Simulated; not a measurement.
Values are calculated unless marked as measured or tabulated.
Question: Code: a radial shooting solver on a logarithmic mesh with Libxc functionals. Model: scalar-relativistic Kohn-Sham, LDA (Slater exchange, Perdew-Wang correlation), spin-polarised, spherical densities, finite nucleus; open shells are filled with parallel spins first; Fermi nuclear charge, rms radius of each element as measured or else 0.836 A^(1/3) + 0.57 fm. Response by self-consistent Sternheimer equations with the Hartree and adiabatic LDA kernel, the relativistic mass of each level held fixed and spin-orbit coupling left out. Estimate the static dipole polarisabilities of O5+ ([He] 2s1) and C3+ ([He] 2s1) and the C6 coefficients of the three pairs.

Answer: alpha = 0.9282 and 2.999 bohr^3; C6 = 0.3316 (O5+-O5+), 0.8598 (O5+-C3+), 2.307 (C3+-C3+) hartree bohr^6.

Of two timed runs behind this, the shorter needed 0.14 s of wall time and the longer 0.15 s, on one thread (processor not recorded).
